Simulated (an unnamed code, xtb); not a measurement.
**CH4CuFSi: which of two structures lies lower**

Structure I is a singlet given by its coordinates and structure II is a singlet given by its coordinates. Both are isolated molecules in the gas phase, relaxed with PBE0-D3(BJ)/def2-SVP.

I (Å):

```csv
atom,x (Å),y (Å),z (Å)
C,0.5961,1.6686,0.9739
Cu,1.6363,1.0066,2.4344
F,0.6791,-1.1831,0.8583
Si,0.3638,0.1586,-0.0500
H,1.1638,2.4611,0.4601
H,-0.3374,2.0880,1.3829
H,-1.0294,-0.0527,-0.5489
H,1.3275,0.1117,-1.1905
```

Close contacts (Å): C1–Cu2 1.91, C1–Si4 1.84, Cu2–Si4 2.92, F3–Si4 1.65, C1–H5 1.10, C1–H6 1.10, Si4–H7 1.49, Si4–H8 1.49.

II (Å):

```yaml
atoms:
  - { symbol: C, position_ang: [-0.9329, 0.8388, 0.9718] }
  - { symbol: Cu, position_ang: [-0.5281, 2.2832, 2.1461] }
  - { symbol: F, position_ang: [0.5521, -1.1495, -0.5265] }
  - { symbol: Si, position_ang: [0.6902, 0.1230, 0.4956] }
  - { symbol: H, position_ang: [-1.5762, 0.1365, 1.5281] }
  - { symbol: H, position_ang: [-1.4945, 1.2583, 0.1201] }
  - { symbol: H, position_ang: [1.5375, 1.1278, -0.2166] }
  - { symbol: H, position_ang: [1.4270, -0.3917, 1.6901] }
```

Close contacts (Å): C1–Cu2 1.91, C1–Si4 1.84, Cu2–Si4 2.98, F3–Si4 1.64, C1–H5 1.10, C1–H6 1.10, Si4–H7 1.49, Si4–H8 1.49.

Task: Estimate which is lower in electronic energy at CCSD(T)/def2-SVP + ΔMP2/def2-TZVPP, and by roughly how much.

Result: Not settled: CCSD(T)/def2-SVP + ΔMP2/def2-TZVPP gives E(II) − E(I) = −0.070 eV, but this leans on the basis-set step: CCSD(T) alone gives −0.026 eV.

Level by level:

```
                             level              geometry  E(II) − E(I) (eV)  departure from the last row (eV)  job, with rough time for the two
              PBE0-D3(BJ)/def2-SVP  PBE0-D3(BJ)/def2-SVP              −0.014                            +0.056             optimisation, 3.9 min
                       HF/def2-SVP  PBE0-D3(BJ)/def2-SVP              +0.025                            +0.094           part of the CCSD(T) run
                      MP2/def2-SVP  PBE0-D3(BJ)/def2-SVP              −0.036                            +0.033           part of the CCSD(T) run
                  CCSD(T)/def2-SVP  PBE0-D3(BJ)/def2-SVP              −0.026                            +0.044                      single point
CCSD(T)/def2-SVP + ΔMP2/def2-TZVPP  PBE0-D3(BJ)/def2-SVP              −0.070                                                 single point, 2 min
```

HF/def2-SVP puts the two in the other order. PBE0-D3(BJ)/def2-SVP finds them nearly level. The largest departure from CCSD(T)/def2-SVP + ΔMP2/def2-TZVPP is that of HF/def2-SVP, 0.094 eV. Levels run at GFN2-xTB geometries aren't shown. The last row adds to CCSD(T) the change of the MP2 difference between the two basis sets, here −0.044 eV.

With harmonic frequencies from PBE0-D3(BJ)/def2-SVP (ideal gas, rigid rotor, one conformer each, 298.15 K, 1 atm): on the last row, ΔE + ΔZPE = −0.062 eV. A mode under 50 cm⁻¹ makes harmonic enthalpies and free energies unreliable, so none is given.

The T1 diagnostic of structures I and II is large, so the coupled-cluster value is less sure. The correlated steps freeze 12 core orbitals; the last core shell of Cu is correlated, in a basis made for valence electrons. Codes used: unnamed code; the last row on 1 thread of Intel(R) Xeon(R) Processor @ 2.50GHz (Skylake/Cascade Lake) on a shared host.
